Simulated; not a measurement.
Geometry (Å), basis def2-TZVPD:
```xyz
2

Li     0.00000     0.00000    -1.22408
O      0.00000     0.00000     0.45903
```

Output of a run of the program:

```
Functional definition: BHLYP
integrals: 0.01 GiB planned
372 factors; their error is unknown
mean field: 0.12 GiB planned
mean field evaluation 1: about -2247.2141 eV, gradient 2.7e1 eV
mean field evaluation 2: about -2244.9131 eV, gradient 3.6e1 eV
mean field evaluation 4: about -2249.9633 eV, gradient 1.6e-1 eV
mean field evaluation 8: about -2249.9799 eV, gradient 5.0e-3 eV
mean field evaluation 16: about -2249.9799 eV, gradient 4.2e-5 eV
mean field -2249.97985792 eV, -82.6852346874 hartree, gradient 4.2e-6 eV, S^2 0.754653; 1 other end points of the search recorded, 0 dependent functions left out
the calculation of the forces begins
reference -2249.97998921 eV, -82.6852395122 hartree; 6, 5 occupied and 51, 52 virtual orbitals, 372 factors
Total energy: -2249.97998921 eV, -82.6852395122 hartree
Atom 0 at    -0.000000    -0.000000    -1.224080 Å, force     0.000000    -0.000000     0.123625 eV/Å
Atom 1 at     0.000000     0.000000     0.459030 Å, force    -0.000000     0.000000    -0.123625 eV/Å
Dipole moment:     0.000000     0.000000    -1.383314 e Å
```

Q: Write an input that produces this run.

A: This is not unique; one that fits is 
Input:
```yaml
crystal:
  periodic: [false, false, false]
  atoms:
    - {symbol: Li, position_ang: [-0.00000000, -0.00000000, -1.22408035]}
    - {symbol: O, position_ang: [0.00000000, 0.00000000, 0.45903013]}
basis:
  gaussian:
    orbitals: def2-TZVPD
hamiltonian:
  xc: {name: BHLYP}
magnetization: {spin_polarized: true, initial_magnetization: 1}
output: {forces: true}
```
